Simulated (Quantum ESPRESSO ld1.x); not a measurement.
The numbers below are computed, except where a source is named.
The mean radii <r> (bohr) of the occupied orbitals of an atom or ion are listed with their occupations. Level of theory: Dirac Kohn-Sham, PBEsol, spin-unpolarised, spherical densities, point nucleus (ld1.x of Quantum ESPRESSO 7.5).

| orbital | occ. | <r> |
|---|---|---|
| 1s1/2 | 2 | 0.01197 |
| 2s1/2 | 2 | 0.04927 |
| 2p1/2 | 2 | 0.03940 |
| 2p3/2 | 4 | 0.05073 |
| 3s1/2 | 2 | 0.1270 |
| 3p1/2 | 2 | 0.1185 |
| 3p3/2 | 4 | 0.1374 |
| 3d3/2 | 4 | 0.1176 |
| 3d5/2 | 6 | 0.1230 |
| 4s1/2 | 2 | 0.2512 |
| 4p1/2 | 0.333333 | 0.2455 |
| 4p3/2 | 0.666667 | 0.2720 |

Name the element and its charge. Open shells, if any, are shared by 2j + 1.

Answer. Z = 100, fermium, charge +69: Fm69+ in [Ar] 3d10 4s2 4p1. The 1s radius gives Z: for a bare nucleus <r> = (2 gamma + 1)/(2Z) with gamma = sqrt(1 - (Z/c)^2), 0.01184 bohr for Z = 100, and screening makes it slightly larger (0.01197 here). The occupations add up to 31, and the charge is Z minus that.

Run time: the calculation behind this took 0.64 s on one thread (processor not recorded).
